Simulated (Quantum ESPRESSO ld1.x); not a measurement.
Mg, configuration [Ne] 3s2. Method: scalar-relativistic Kohn-Sham, LDA (Slater exchange, Perdew-Zunger correlation), spin-unpolarised, spherical densities, point nucleus; computed with ld1.x of Quantum ESPRESSO 7.5.

X-ray form factor f0, the Fourier transform of the density (f0(0) = 12):

| sin(theta)/lambda (1/angstrom) | f0 (electrons) |
|---|---|
| 0.05 | 11.530 |
| 0.1 | 10.514 |
| 0.15 | 9.525 |
| 0.2 | 8.727 |
| 0.25 | 8.047 |
| 0.3 | 7.406 |
| 0.4 | 6.155 |
| 0.5 | 5.008 |
| 0.6 | 4.048 |
| 0.8 | 2.737 |
| 1 | 2.034 |
| 1.25 | 1.606 |
| 1.5 | 1.388 |
| 2 | 1.114 |

Timing: the calculation behind this took 0.66 s on one thread (processor not recorded).
